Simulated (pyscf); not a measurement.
# `[AlH]=[AsH]`, singlet

Gas-phase minimum from PySCF at ωB97X-D3(BJ)/def2-SVP, one conformer. HAl=AsH lies 6.8 kcal/mol over its isomer Al–AsH₂ [singlet] (electronic energy, ωB97M-D3(BJ)/def2-TZVP). 

```xyz
4

Al     0.5206     0.4984    -0.5718
As     0.2403    -0.7340    -2.3711
H      0.5716     1.2686     0.8077
H     -0.7290    -1.1813    -1.2228
```
Charge 0, spin multiplicity 1.

Bonded distances (Å): Al1–As2 2.199, Al1–H3 1.581, As2–H4 1.568. Angles (°): As2–Al1–H3 172.4, Al1–As2–H4 68.9.

Properties at ωB97X-D3(BJ)/def2-SVP:

```
Item                                                                                                                                                Result
---------------------------------------------------------------------------------------------------------------------  -----------------------------------
Harmonic wavenumbers, unscaled                                                                                         349, 367, 482, 578, 1970, 2039 cm⁻¹
Zero-point energy                                                                                                                             8.3 kcal/mol
Rotational symmetry number                                                                                                                               1
Entropy of this conformer at 298 K and 1 atm, rigid rotor and harmonic oscillator, modes under 100 cm⁻¹ raised to 100                      271.7 J/(mol K)
Dipole moment                                                                                                                                       2.80 D
```

Single-point totals, which compare only within one level (frozen core for MP2 and CC):

```json
[
 {"level": "ωB97X-D3(BJ)/def2-TZVP", "total energy (hartree)": "-2479.44509"},
 {"level": "PBE/def2-TZVP", "total energy (hartree)": "-2479.00916"},
 {"level": "r²SCAN/def2-TZVP", "total energy (hartree)": "-2479.44484"},
 {"level": "B3LYP-D3(BJ)/def2-TZVP", "total energy (hartree)": "-2479.55502"},
 {"level": "PBE0-D3(BJ)/def2-TZVP", "total energy (hartree)": "-2479.09673"},
 {"level": "M06-2X/def2-TZVP", "total energy (hartree)": "-2479.46876"},
 {"level": "ωB97M-D3(BJ)/def2-TZVP", "total energy (hartree)": "-2479.53600"},
 {"level": "HF/def2-TZVPP", "total energy (hartree)": "-2477.25457"},
 {"level": "MP2/def2-TZVPP", "total energy (hartree)": "-2477.59560"},
 {"level": "CCSD/def2-TZVPP", "total energy (hartree)": "-2477.61175"},
 {"level": "CCSD(T)/def2-TZVPP", "total energy (hartree)": "-2477.62801"}
]
```

The CCSD(T) − MP2 part came from the unnamed code, without density fitting, on the same reference. The frozen core leaves the outer d or s,p core shells of the metals and heavy elements correlated in the MP2 and CC values, and def2-TZVPP describes them poorly, so these totals are far from the basis limit. Elements up to Kr have no core potential and no relativistic terms here.
